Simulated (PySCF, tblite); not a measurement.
Isomers of C6H11FSSi, one GFN2-xTB conformer each. Single-point energies are computed at PBE0/pcSseg-1 (PySCF, gas phase, no added dispersion term), electronic only.

```json
{"SMILES": "FC[C@@H]1C[C@@]12C[C@@H]2S[SiH3]", "GFN2-xTB relative energy (kcal/mol)": "44.0"}
{"SMILES": "C=CC/C=C(/[SiH2]F)SC", "GFN2-xTB relative energy (kcal/mol)": "30.9"}
{"SMILES": "CS[SiH2]C1=CCC[C@H]1F", "GFN2-xTB relative energy (kcal/mol)": "24.3"}
{"SMILES": "C#C[Si@H](F)C(C)(C)CS", "GFN2-xTB relative energy (kcal/mol)": "41.2"}
{"SMILES": "CC[C@@H]1C[Si@@H](F)CC1=S", "GFN2-xTB relative energy (kcal/mol)": "0.0"}
{"SMILES": "C[C@@H]1[C@@H](F)[C@]12CC[SiH2]S2", "GFN2-xTB relative energy (kcal/mol)": "23.7"}
```

Conformers: `[F:1][CH2:2][C@@H:3]1[CH2:4][C@@:5]12[CH2:6][C@@H:7]2[S:8][SiH3:9]` with F1–C2–C3–C4 151°, C6–C7–S8–Si9 -159°; `[CH2:1]=[CH:2][CH2:3]/[CH:4]=[C:5](/[SiH2:6][F:7])[S:8][CH3:9]` with C1–C2–C3–C4 126°, C2–C3–C4–C5 135°, C4–C5–Si6–F7 -2°, C4–C5–S8–C9 -157°; `[CH3:1][S:2][SiH2:3][C:4]1=[CH:5][CH2:6][CH2:7][C@H:8]1[F:9]` with C1–S2–Si3–C4 -178°, S2–Si3–C4–C5 7°, C4–C5–C6–C7 -11°, C5–C6–C7–C8 16°, C6–C7–C8–F9 -137°, Si3–C4–C8–C7 -167°; `[CH:1]#[C:2][Si@H:3]([F:4])[C:5]([CH3:6])([CH3:7])[CH2:8][SH:9]` with C2–Si3–C5–C6 -177°, Si3–C5–C8–S9 180°, C5–C8–S9–H 73°; `[CH3:1][CH2:2][C@@H:3]1[CH2:4][Si@@H:5]([F:6])[CH2:7][C:8]1=[S:9]` with C1–C2–C3–C4 179°, C2–C3–C4–Si5 -85°, C3–C4–Si5–F6 -131°, C4–Si5–C7–C8 -6°, Si5–C7–C8–S9 -147°; `[CH3:1][C@@H:2]1[C@@H:3]([F:4])[C@:5]12[CH2:6][CH2:7][SiH2:8][S:9]2` with C1–C2–C3–F4 137°, C2–C3–C5–C6 114°, C3–C5–C6–C7 89°, C5–C6–C7–Si8 44°.

Task: What does PBE0/pcSseg-1 give for the same structures?

Result: 
| SMILES | PBE0/pcSseg-1 E (Eh) | PBE0/pcSseg-1 (kcal/mol) | GFN2-xTB (kcal/mol) | point group |
| --- | --- | --- | --- | --- |
| CC[C@@H]1C[Si@@H](F)CC1=S | -1022.13983 | 0.0 | 0.0 | C1 |
| CS[SiH2]C1=CCC[C@H]1F | -1022.08762 | 32.8 | 24.3 | C1 |
| C=CC/C=C(/[SiH2]F)SC | -1022.08393 | 35.1 | 30.9 | C1 |
| C#C[Si@H](F)C(C)(C)CS | -1022.08169 | 36.5 | 41.2 | C1 |
| C[C@@H]1[C@@H](F)[C@]12CC[SiH2]S2 | -1022.07933 | 38.0 | 23.7 | C1 |
| FC[C@@H]1C[C@@]12C[C@@H]2S[SiH3] | -1022.02344 | 73.0 | 44.0 | C1 |

Both levels put the same isomer lowest; measured from each level's own lowest isomer, the values differ by up to 29.0 kcal/mol (FC[C@@H]1C[C@@]12C[C@@H]2S[SiH3]: 44.0 against 73.0). As drawn, the lowest has an Si–F bond, an Si–C bond and a C=S bond, which the highest lacks; the highest has a three-membered ring and a quaternary carbon, which the lowest lacks. Neighbours under 2.5 kcal/mol apart (CS[SiH2]C1=CCC[C@H]1F and C=CC/C=C(/[SiH2]F)SC; C=CC/C=C(/[SiH2]F)SC and C#C[Si@H](F)C(C)(C)CS; C#C[Si@H](F)C(C)(C)CS and C[C@@H]1[C@@H](F)[C@]12CC[SiH2]S2) can change places with a better method, another conformer or zero-point energy.

Task: Which frontier levels, dipoles and rotational constants go with these structures?

Result: 
```tsv
SMILES	HOMO (eV, PBE0/pcSseg-1)	LUMO (eV)	dipole (D)	A, B, C (MHz)
CC[C@@H]1C[Si@@H](F)CC1=S	-6.27	-2.03	3.27	1648, 853.5, 656.7
CS[SiH2]C1=CCC[C@H]1F	-6.72	-0.44	1.09	2510, 599.7, 498.7
C=CC/C=C(/[SiH2]F)SC	-6.35	-0.53	1.84	1370, 674.7, 473.2
C#C[Si@H](F)C(C)(C)CS	-6.94	-0.73	1.17	1683, 728.6, 588.2
C[C@@H]1[C@@H](F)[C@]12CC[SiH2]S2	-6.59	0.21	3.25	1840, 887.4, 782.0
FC[C@@H]1C[C@@]12C[C@@H]2S[SiH3]	-6.80	0.22	1.74	1520, 792.9, 639.4
```

Task: What happens when harmonic zero-point energies from GFN2-xTB frequencies are added?

Result: 
```tsv
SMILES	ZPE (kcal/mol)	electronic (kcal/mol)	with ZPE (kcal/mol)
CC[C@@H]1C[Si@@H](F)CC1=S	97.9	0.0	0.0
CS[SiH2]C1=CCC[C@H]1F	95.4	32.8	30.2
C=CC/C=C(/[SiH2]F)SC	93.2	35.1	30.3
C#C[Si@H](F)C(C)(C)CS	93.5	36.5	32.1
C[C@@H]1[C@@H](F)[C@]12CC[SiH2]S2	96.4	38.0	36.5
FC[C@@H]1C[C@@]12C[C@@H]2S[SiH3]	93.7	73.0	68.8
```

The zero-point energies span 4.7 kcal/mol. The order is unchanged.

Wall-clock times with 20 atoms in the input: PBE0/pcSseg-1 NMR shielding in PySCF (6 runs), 50 s to 1.8 min each. They ran on one thread of various Arm Neoverse and Intel Xeon processors. The hosts were shared, so the times are rough.
